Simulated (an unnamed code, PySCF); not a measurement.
C3H10O2Si (SMILES CC(C)O[SiH2]O), singlet, geometry from GFN2-xTB. Base run: CASSCF(2,2)/STO-3G (PySCF).

PySCF was given this input:
```python
from pyscf import gto, scf, mcscf
import numpy

mol = gto.Mole()
mol.atom = '''
    Si    1.069266    0.749053   -0.731821
    O     2.509253    0.791542    0.005468
    O     0.163938   -0.228061    0.192457
    C    -1.156235   -0.661370    0.007162
    C    -2.140414    0.470162    0.287550
    C    -1.396299   -1.848106    0.937064
    H     0.612428    2.134016   -0.752634
    H     1.181531    0.190383   -2.082200
    H     2.768489    0.071706    0.575086
    H    -1.277759   -0.987779   -1.036597
    H    -3.161583    0.114901    0.180015
    H    -1.995130    0.838875    1.299915
    H    -1.972993    1.288221   -0.407838
    H    -0.673630   -2.633511    0.730864
    H    -1.280447   -1.533339    1.971253
    H    -2.398468   -2.242175    0.793574
'''
mol.basis = 'sto-3g'
mol.charge = 0
mol.spin = 0
mol.verbose = 4
mol.build()

mf = scf.RHF(mol)
mf.kernel()
mc = mcscf.CASSCF(mf, 2, 2)
mc.fix_spin_(ss=0.0)
mc.kernel()
occ = numpy.linalg.eigvalsh(mc.fcisolver.make_rdm1(mc.ci, mc.ncas, mc.nelecas))[::-1]
ss = mc.fcisolver.spin_square(mc.ci, mc.ncas, mc.nelecas)[0]
print('natural occupations', occ.round(4), ' <S^2>', round(ss, 4))
```

Programs used: unnamed code, PySCF; a row that names a program was run with it.

Each row names what was changed in the base input (with any setting that the change needs).

```tsv
change	ΔE vs base (mEh)	natural occupations	<S^2> of the state	outcome
base	0.000	1.98 0.02	0.00	converged
fix_spin_ = off	0.000	1.98 0.02	0.00	converged
active space = 2 electrons, 3 orbitals	-	-	-	not converged
conv_tol = 1e-5	0.000	1.98 0.02	0.00	converged
active space = 6 electrons, 6 orbitals	-	-	-	not converged
code = unnamed	-2.587	-	-	converged
correction = SC-NEVPT2	-248.1	1.98 0.02	0.00	converged
orbitals = fixed (CASCI); correction = SC-NEVPT2	[?]	[?]	0.00	converged
active space = 4 electrons, 5 orbitals	-12.484	1.99 1.98 0.02 0.01 0.00	0.00	converged
solver = newton	0.000	1.98 0.02	0.00	converged
code = unnamed; correction = SC-NEVPT2, all electrons	-248.0	-	-	converged
```

**Question.** What belongs in the gaps?

**Answer.** 
- orbitals = fixed (CASCI); correction = SC-NEVPT2, ΔE vs base (mEh): -243.7
- orbitals = fixed (CASCI); correction = SC-NEVPT2, natural occupations: 2.00 0.00

Active orbitals are taken around the Fermi level unless the row says otherwise; CASSCF can end in different local minima, and two programs can end on different orbitals: here the unnamed code reached a lower CASSCF(2,2) solution than the PySCF base run. State-averaged rows give the lowest state.

The unnamed code warned in this series: other orbitals give a lower active-space energy.
